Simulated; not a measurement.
Reactions of C3H7BO (`BCC1CO1`).

Computed with an electronic-structure code on PBE0-D4/def2-TZVP structures; ΔE is electronic, products minus reactants. CCSD(T)/CBS is the MP2 limit (def2-TZVPP, def2-QZVPP) plus CCSD(T) − MP2 in def2-TZVPP, frozen cores. This one scheme is used for every species. Triplets are unrestricted, without spin–orbit coupling. For Ge outer-core shells are correlated without core-valence functions, which leaves a few kJ/mol of doubt a bond. Scalar relativity is left out up to krypton. Each species was taken in one conformer, which may not be the lowest.

(1) Order these by ΔE at CCSD(T)/CBS, lowest first. (Estimate.)
A. `BCC1CO1` + `C[SiH2]O` → `BO[SiH2]C` + `CC1CO1`
B. `BCC1CO1` → `CC1CB1O`
C. `BCC1CO1` → `BC1CO1` + `[CH2]` (triplet)
D. `BCC1CO1` + HCl → `ClCC1CO1` + BH₃
E. `BCC1CO1` + H–F → `FCC1CO1` + BH₃
F. `BCC1CO1` + `[NH2][GeH3]` → `B[CH2][GeH2][NH2]` + `C1CO1`
G. `BCC1CO1` + `S[CH2][GeH3]` → `BS[CH2][GeH3]` + `CC1CO1`
H. `BCC1CO1` + `[SiH3]S` → `BS[SiH3]` + `CC1CO1`

Largest T1 diagnostic: 0.014, for `BS[SiH3]`.

## Answers

(1) B (-50.0 kcal/mol), A (-34.0 kcal/mol), G (-26.2 kcal/mol), H (-22.5 kcal/mol), F (-9.7 kcal/mol), D (+16.6 kcal/mol), E (+23.8 kcal/mol), C (+105.5 kcal/mol).

Wall times of runs on species here (2 to 12 atoms): PBE0-D4/def2-TZVPP single point (19 runs), 0.15 to 9.5 s each; PBE0-D4/def2-TZVP vibrational analysis (16 runs), 1.2 s to 4.1 min each. They ran on 2 to 4 threads of various AMD EPYC, Arm Neoverse and Intel Xeon processors (where recorded). Some hosts were shared, and the program was a development build.
